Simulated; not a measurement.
# Nudged elastic band run: ClH7O2Si2

input.yaml

```yaml
crystal:
  periodic: [false, false, false]
  atoms:
    - { symbol: Si, position_ang: [-0.409566, -0.506011, 0.636228] }
    - { symbol: O, position_ang: [0.975383, -1.23974, -0.030004] }
    - { symbol: O, position_ang: [-1.116223, 0.518204, -0.475371] }
    - { symbol: Si, position_ang: [-0.819976, 1.955569, -1.306345] }
    - { symbol: H, position_ang: [0.119645, 0.245507, 1.814682] }
    - { symbol: H, position_ang: [-1.439435, -1.53564, 0.981455] }
    - { symbol: H, position_ang: [1.889275, -2.04792, 1.328787] }
    - { symbol: Cl, position_ang: [2.222525, -2.641268, 2.458171] }
    - { symbol: H, position_ang: [0.804171, -1.884551, -0.740912] }
    - { symbol: H, position_ang: [-0.13086, 2.946596, -0.406769] }
    - { symbol: H, position_ang: [0.046883, 1.68418, -2.505208] }
    - { symbol: H, position_ang: [-2.141822, 2.505173, -1.754615] }
basis:
  gaussian: { orbitals: def2-SVP }
hamiltonian:
  xc: revpbe
  dispersion: d4
neb:
  order_check: false
  images: 5
  f_tol: 0.05
  max_iterations: 60
  final_atoms:
    - { symbol: Si, position_ang: [-0.83731222, -0.87090025, 1.17015675] }
    - { symbol: O, position_ang: [1.83293706, -0.11902492, -0.23466609] }
    - { symbol: O, position_ang: [-1.19775662, 0.24503999, 0.01051938] }
    - { symbol: Si, position_ang: [-0.52790708, 1.29501916, -1.1422781] }
    - { symbol: H, position_ang: [0.15944762, -0.38555606, 2.18020895] }
    - { symbol: H, position_ang: [-2.11486805, -1.28184596, 1.82911067] }
    - { symbol: H, position_ang: [2.23864128, -0.03590744, 0.64781084] }
    - { symbol: Cl, position_ang: [-0.0476141, -2.63773225, 0.32737924] }
    - { symbol: H, position_ang: [1.69616891, -1.08448089, -0.32186178] }
    - { symbol: H, position_ang: [0.41571044, 2.27813689, -0.51526398] }
    - { symbol: H, position_ang: [0.09529551, 0.54089334, -2.27710338] }
    - { symbol: H, position_ang: [-1.71274276, 2.0564574, -1.67391353] }
  initial_path:
    images:
      - { positions_ang: [[-0.409566, -0.506011, 0.636228], [0.975383, -1.23974, -0.030004], [-1.116223, 0.518204, -0.475371], [-0.819976, 1.955569, -1.306345], [0.119645, 0.245507, 1.814682], [-1.439435, -1.53564, 0.981455], [1.889275, -2.04792, 1.328787], [2.222525, -2.641268, 2.458171], [0.804171, -1.884551, -0.740912], [-0.13086, 2.946596, -0.406769], [0.046883, 1.68418, -2.505208], [-2.141822, 2.505173, -1.754615]] }
      - { positions_ang: [[-0.33793495, -0.4962188, 0.74906635], [1.08126504, -1.22570462, -0.10784829], [-1.01345394, 0.5184771, -0.36760797], [-0.80291185, 1.89976083, -1.26172257], [0.24033879, 0.30556763, 1.83602326], [-1.38171815, -1.5070856, 0.98438903], [1.81590101, -2.01337817, 1.11658712], [1.81736874, -2.50115094, 2.40203728], [0.83995226, -1.84506714, -0.80453545], [-0.2005497, 2.95342585, -0.41173672], [0.08655966, 1.61250435, -2.42006958], [-2.14481691, 2.29896851, -1.71448346]] }
      - { positions_ang: [[-0.2663039, -0.4864266, 0.8619047], [1.18714709, -1.21166925, -0.18569257], [-0.91068489, 0.5187502, -0.25984494], [-0.7858477, 1.84395266, -1.21710014], [0.36103257, 0.36562825, 1.85736452], [-1.32400129, -1.4785312, 0.98732307], [1.74252702, -1.97883634, 0.90438725], [1.41221247, -2.36103388, 2.34590355], [0.87573352, -1.80558328, -0.86815891], [-0.27023939, 2.96025571, -0.41670445], [0.12623632, 1.54082869, -2.33493115], [-2.14781182, 2.09276403, -1.67435192]] }
      - { positions_ang: [[-0.19467286, -0.4766344, 0.97474305], [1.29302913, -1.19763387, -0.26353686], [-0.80791583, 0.5190233, -0.15208191], [-0.76878355, 1.7881445, -1.17247772], [0.48172636, 0.42568888, 1.87870578], [-1.26628444, -1.4499768, 0.9902571], [1.66915303, -1.9442945, 0.69218737], [1.00705621, -2.22091682, 2.28976983], [0.91151478, -1.76609942, -0.93178236], [-0.33992909, 2.96708556, -0.42167217], [0.16591298, 1.46915304, -2.24979273], [-2.15080673, 1.88655954, -1.63422038]] }
      - { positions_ang: [[-0.40888598, -0.60805635, 1.03988095], [1.47299844, -0.83809755, -0.25391327], [-0.93786276, 0.42769553, -0.09788148], [-0.68849139, 1.62376938, -1.16241118], [0.37430011, 0.1552739, 1.97920684], [-1.54914564, -1.39393318, 1.26987496], [1.85898245, -1.30816548, 0.6773952], [0.65549944, -2.3598553, 1.63563963], [1.17306616, -1.53889324, -0.7284755], [-0.08804924, 2.737436, -0.45286944], [0.14237382, 1.15973314, -2.25889628], [-2.00478541, 1.94319216, -1.64745143]] }
      - { positions_ang: [[-0.6230991, -0.7394783, 1.10501885], [1.65296775, -0.47856124, -0.24428968], [-1.06780969, 0.33636776, -0.04368105], [-0.60819923, 1.45939427, -1.15234464], [0.26687387, -0.11514108, 2.0797079], [-1.83200685, -1.33788957, 1.54949281], [2.04881186, -0.67203646, 0.66260302], [0.30394267, -2.49879378, 0.98150944], [1.43461753, -1.31168707, -0.52516864], [0.1638306, 2.50778644, -0.48406671], [0.11883467, 0.85031324, -2.26799983], [-1.85876408, 1.99982478, -1.66068248]] }
      - { positions_ang: [[-0.83731222, -0.87090025, 1.17015675], [1.83293706, -0.11902492, -0.23466609], [-1.19775662, 0.24503999, 0.01051938], [-0.52790708, 1.29501916, -1.1422781], [0.15944762, -0.38555606, 2.18020895], [-2.11486805, -1.28184596, 1.82911067], [2.23864128, -0.03590744, 0.64781084], [-0.0476141, -2.63773225, 0.32737924], [1.69616891, -1.08448089, -0.32186178], [0.41571044, 2.27813689, -0.51526398], [0.09529551, 0.54089334, -2.27710338], [-1.71274276, 2.0564574, -1.67391353]] }
```

Launched with:

```bash
$ dft run input.yaml --threads 2 --pin off --max-ram 3072MiB --backend cpu --events-out ev --progress --plain --runs-dir out
```

Output, in part (warnings, iteration lines, the closing report on the highest movable image, with atoms numbered from 0):

```
NEB end point (image 0): max|allowed force component| = 8.339e-3 eV/Å (the criterion of neb.relax_end_points is 1.000e-2)
NEB end point (image 6): max|allowed force component| = 1.375e-2 eV/Å (the criterion of neb.relax_end_points is 1.000e-2)
NEB iter   1: max|band force component| = 4.411e0 eV/Å  barrier→ = 1.9473 eV  barrier← = 2.0849 eV  Δτ_max = 0.2000 Å  (189 SCF iters)
NEB iter   2: max|band force component| = 2.346e0 eV/Å  barrier→ = 1.0865 eV  barrier← = 1.2240 eV  Δτ_max = 0.2000 Å  (149 SCF iters)
NEB iter   3: max|band force component| = 2.466e0 eV/Å  barrier→ = 0.9134 eV  barrier← = 1.0509 eV  Δτ_max = 0.0997 Å  (153 SCF iters)
NEB iter   4: max|band force component| = 7.303e-1 eV/Å  barrier→ = 0.8676 eV  barrier← = 1.0052 eV  Δτ_max = 0.2000 Å  (144 SCF iters)
NEB iter   5: max|band force component| = 1.439e0 eV/Å  barrier→ = 0.7831 eV  barrier← = 0.9206 eV  Δτ_max = 0.1013 Å  (142 SCF iters)
NEB iter   6: max|band force component| = 2.970e-1 eV/Å  barrier→ = 0.6915 eV  barrier← = 0.8291 eV  CI = image 3  Δτ_max = 0.2000 Å  (143 SCF iters)
NEB iter   7: max|band force component| = 7.027e-1 eV/Å  barrier→ = 0.7251 eV  barrier← = 0.8627 eV  CI = image 3  Δτ_max = 0.0922 Å  (142 SCF iters)
NEB iter   8: max|band force component| = 6.692e-1 eV/Å  barrier→ = 0.7095 eV  barrier← = 0.8471 eV  CI = image 3  Δτ_max = 0.1021 Å  (142 SCF iters)
NEB iter   9: max|band force component| = 5.414e-1 eV/Å  barrier→ = 0.6985 eV  barrier← = 0.8361 eV  CI = image 3  Δτ_max = 0.1011 Å  (143 SCF iters)
NEB iter  10: max|band force component| = 6.095e-1 eV/Å  barrier→ = 0.6989 eV  barrier← = 0.8365 eV  CI = image 3  Δτ_max = 0.0507 Å  (142 SCF iters)
NEB iter  11: max|band force component| = 1.370e-1 eV/Å  barrier→ = 0.6915 eV  barrier← = 0.8291 eV  CI = image 3  Δτ_max = 0.1001 Å  (145 SCF iters)
NEB iter  12: max|band force component| = 7.366e-2 eV/Å  barrier→ = 0.6858 eV  barrier← = 0.8234 eV  CI = image 3  Δτ_max = 0.1001 Å  (146 SCF iters)
NEB iter  13: max|band force component| = 2.041e-1 eV/Å  barrier→ = 0.6807 eV  barrier← = 0.8183 eV  CI = image 3  Δτ_max = 0.0500 Å  (140 SCF iters)
NEB iter  14: max|band force component| = 3.319e-1 eV/Å  barrier→ = 0.6776 eV  barrier← = 0.8152 eV  CI = image 3  Δτ_max = 0.0251 Å  (143 SCF iters)
NEB iter  15: max|band force component| = 9.159e-2 eV/Å  barrier→ = 0.6763 eV  barrier← = 0.8138 eV  CI = image 3  Δτ_max = 0.0505 Å  (151 SCF iters)
NEB iter  16: max|band force component| = 4.033e-1 eV/Å  barrier→ = 0.6738 eV  barrier← = 0.8114 eV  CI = image 3  Δτ_max = 0.0250 Å  (143 SCF iters)
NEB iter  17: max|band force component| = 7.722e-2 eV/Å  barrier→ = 0.6727 eV  barrier← = 0.8103 eV  CI = image 3  Δτ_max = 0.0503 Å  (145 SCF iters)
NEB iter  18: max|band force component| = 2.202e-1 eV/Å  barrier→ = 0.6702 eV  barrier← = 0.8078 eV  CI = image 3  Δτ_max = 0.0250 Å  (145 SCF iters)
NEB iter  19: max|band force component| = 6.198e-2 eV/Å  barrier→ = 0.6688 eV  barrier← = 0.8063 eV  CI = image 3  Δτ_max = 0.0505 Å  (149 SCF iters)
NEB iter  20: max|band force component| = 1.395e-1 eV/Å  barrier→ = 0.6665 eV  barrier← = 0.8041 eV  CI = image 3  Δτ_max = 0.0251 Å  (144 SCF iters)
NEB iter  21: max|band force component| = 4.085e-2 eV/Å  barrier→ = 0.6651 eV  barrier← = 0.8027 eV  CI = image 3  Δτ_max = 0.0373 Å  (150 SCF iters)
NEB iter  22: max|band force component| = 5.857e-2 eV/Å  barrier→ = 0.6637 eV  barrier← = 0.8013 eV  CI = image 3  Δτ_max = 0.0501 Å  (29 SCF iters)
NEB iter  23: max|band force component| = 2.033e-1 eV/Å  barrier→ = 0.6628 eV  barrier← = 0.8004 eV  CI = image 3  Δτ_max = 0.0250 Å  (146 SCF iters)
NEB iter  24: max|band force component| = 6.198e-2 eV/Å  barrier→ = 0.6622 eV  barrier← = 0.7997 eV  CI = image 3  Δτ_max = 0.0506 Å  (147 SCF iters)
NEB iter  25: max|band force component| = 2.180e-1 eV/Å  barrier→ = 0.6618 eV  barrier← = 0.7994 eV  CI = image 3  Δτ_max = 0.0248 Å  (149 SCF iters)
NEB iter  26: max|band force component| = 3.947e-2 eV/Å  barrier→ = 0.6618 eV  barrier← = 0.7994 eV  CI = image 3  Δτ_max = 0.0000 Å  (283 SCF iters)
Total energy: -32469.97348777 eV, -1193.2495167370 hartree
Atom 0 at    -0.214085    -0.569269     0.980608 Å, force     0.028667    -0.011275    -0.017376 eV/Å
Atom 1 at     1.167600    -1.171185    -0.178706 Å, force    -0.031688     0.028290     0.008865 eV/Å
Atom 2 at    -0.961410     0.262104    -0.309956 Å, force    -0.001412    -0.001672    -0.005052 eV/Å
Atom 3 at    -0.715658     1.688057    -1.160044 Å, force     0.003097     0.001401     0.002532 eV/Å
Atom 4 at     0.254284     0.523193     1.877806 Å, force     0.000104     0.001881    -0.000050 eV/Å
Atom 5 at    -1.287274    -1.550376     1.288210 Å, force    -0.002914    -0.000405    -0.003122 eV/Å
Atom 6 at     1.562035    -1.866888     0.522834 Å, force     0.009562    -0.019155     0.003245 eV/Å
Atom 7 at     1.269964    -2.105072     2.285175 Å, force    -0.002161     0.004399     0.007323 eV/Å
Atom 8 at     0.851386    -1.565425    -1.018653 Å, force     0.001038    -0.004769     0.002006 eV/Å
Atom 9 at    -0.090069     2.740278    -0.280213 Å, force    -0.000976    -0.000040     0.001430 eV/Å
Atom 10 at     0.201270     1.436513    -2.331489 Å, force    -0.003541     0.000940    -0.001090 eV/Å
Atom 11 at    -2.038043     2.178168    -1.675472 Å, force     0.000224     0.000405     0.001291 eV/Å
Dipole moment:    -0.037381     0.046482    -0.703228 e Å
```

It converged. The band force fell under the threshold earlier too, but the program's further tests of the path sent the band on. A vibrational analysis at the climbing image gives one clearly imaginary mode, 157i cm⁻¹: a first-order saddle point. The orbitals stay closed-shell, which can raise the energy where a bond breaks towards radicals; this wasn't checked here.

Final band (atoms are numbered from 1 in the order of the input):

```
image  path coordinate (Å)  energy (eV)  Si1–O2 (Å)  H7–Cl8 (Å)  Si1–Cl8 (Å)
    0                 0.00         0.00        1.70        1.32         3.85
    1                 0.69         0.02        1.71        1.32         3.51
    2                 1.38         0.26        1.75        1.38         2.97
    3                 2.07         0.66        1.90        1.80         2.50
    4                 3.72         0.34        2.99        2.19         2.14
    5                 5.37        -0.07        3.25        2.69         2.11
    6                 7.02        -0.14        3.11        3.48         2.11
```

Time of the run: 100 s on 2 threads of AMD EPYC 9R45 96-Core Processor (Zen 5), with other jobs on the host, peak memory 0.17 GiB.
